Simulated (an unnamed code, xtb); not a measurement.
# Two structures of CH7AlBO+

We compare a, a singlet given by its coordinates, with b, a singlet given by its coordinates. Both are isolated ions in the gas phase, relaxed with r2SCAN-D4/def2-SVP.

a (Å):

```yaml
atoms:
  - { symbol: C, position_ang: [-1.6428, -0.4316, 0.1702] }
  - { symbol: Al, position_ang: [0.7442, -2.1450, -1.8698] }
  - { symbol: B, position_ang: [-0.8468, 0.3276, -0.8907] }
  - { symbol: O, position_ang: [0.1273, -0.3578, -1.7264] }
  - { symbol: H, position_ang: [-2.7191, -0.2636, -0.0240] }
  - { symbol: H, position_ang: [-1.4663, -1.5086, 0.2882] }
  - { symbol: H, position_ang: [-1.4767, 0.0675, 1.1439] }
  - { symbol: H, position_ang: [0.0346, -3.0802, -0.8494] }
  - { symbol: H, position_ang: [-0.9201, 1.4966, -1.1471] }
  - { symbol: H, position_ang: [0.5509, 0.2619, -2.3523] }
  - { symbol: H, position_ang: [1.8064, -2.0926, -3.0111] }
```

Close contacts (Å): C1–B3 1.53, Al2–O4 1.90, B3–O4 1.45, C1–H5 1.11, C1–H6 1.10, C1–H7 1.11, Al2–H8 1.56, Al2–H11 1.56, B3–H9 1.20, O4–H10 0.98.

b (Å):

```csv
atom,x (Å),y (Å),z (Å)
C,0.1517,-0.7221,-0.3624
Al,-0.0405,1.8722,0.3729
B,-1.2418,-0.5709,0.3099
O,-1.5440,0.7264,0.7716
H,0.0166,-1.1060,-1.3902
H,0.8587,0.1352,-0.4691
H,0.7284,-1.4982,0.1734
H,0.8843,1.9288,1.6274
H,-2.4051,0.8808,1.2021
H,-0.3075,2.5812,-0.9902
H,-2.0529,-1.4353,0.4625
```

Close contacts (Å): C1–B3 1.55, Al2–O4 1.93, B3–O4 1.41, C1–H5 1.11, C1–H6 1.12, C1–H7 1.11, Al2–H6 2.13, Al2–H8 1.56, Al2–H10 1.56, B3–H11 1.20, O4–H9 0.98.

Task: Estimate which is lower in electronic energy at CCSD(T)/def2-SVP + ΔMP2/def2-TZVPP, and by roughly how much.

Result: The CCSD(T)/def2-SVP + ΔMP2/def2-TZVPP calculation puts structure a lower, by 2.0 kcal/mol.

Level by level:

```tsv
level	geometry	E(b) − E(a) (kcal/mol)	departure from the last row (kcal/mol)	job, with rough time for the two
r2SCAN-D4/def2-SVP	r2SCAN-D4/def2-SVP	+0.3	−1.8	optimisation, 90 s
HF/def2-SVP	r2SCAN-D4/def2-SVP	+3.8	+1.8	part of the CCSD(T) run
MP2/def2-SVP	r2SCAN-D4/def2-SVP	+2.0	0.0	part of the CCSD(T) run
CCSD(T)/def2-SVP	r2SCAN-D4/def2-SVP	+1.9	−0.2	single point
CCSD(T)/def2-SVP + ΔMP2/def2-TZVPP	r2SCAN-D4/def2-SVP	+2.0		single point, 14 s
```

r2SCAN-D4/def2-SVP finds them nearly level. The largest departure from CCSD(T)/def2-SVP + ΔMP2/def2-TZVPP is that of r2SCAN-D4/def2-SVP, 1.8 kcal/mol. Levels run at GFN2-xTB geometries aren't shown. The last row adds to CCSD(T) the change of the MP2 difference between the two basis sets, here +0.2 kcal/mol.

With harmonic frequencies from r2SCAN-D4/def2-SVP (ideal gas, rigid rotor, one conformer each, 600 K, 1 atm): on the last row, ΔE + ΔZPE = +1.9, ΔH = +1.8, ΔG = +3.0 kcal/mol.

The correlated steps freeze 8 core orbitals. Codes used: unnamed code; the last row on 2 threads of Arm Neoverse V1 on a shared host.
